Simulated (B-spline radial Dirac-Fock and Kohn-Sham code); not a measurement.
The computed values come from a radial B-spline solver: Dirac-Fock energy differences between relaxed states, corrected for Breit and QED terms. Correlation and solid-state effects are left out.

Q: Identify the element and charge state from the binding energies below (tabulated ground configuration; the least bound level is included).

```
level  binding energy (eV)
    K             165566.2
   L1              36664.8
   L2              35662.8
   M1              13003.7
   M4              10036.5
   N1               6296.9
 N2,3               5662.4
```

A: Db⁷¹⁺: Z = 105 with 34 electrons, [Ar] 3d10 4s2 4p4. The hydrogen-like estimate √(E/Ry) = 110.3 for the K level lies 5.3 above Z (screening lowers it, relativity raises it); the outermost level, at 5662.4 eV, fixes the charge.
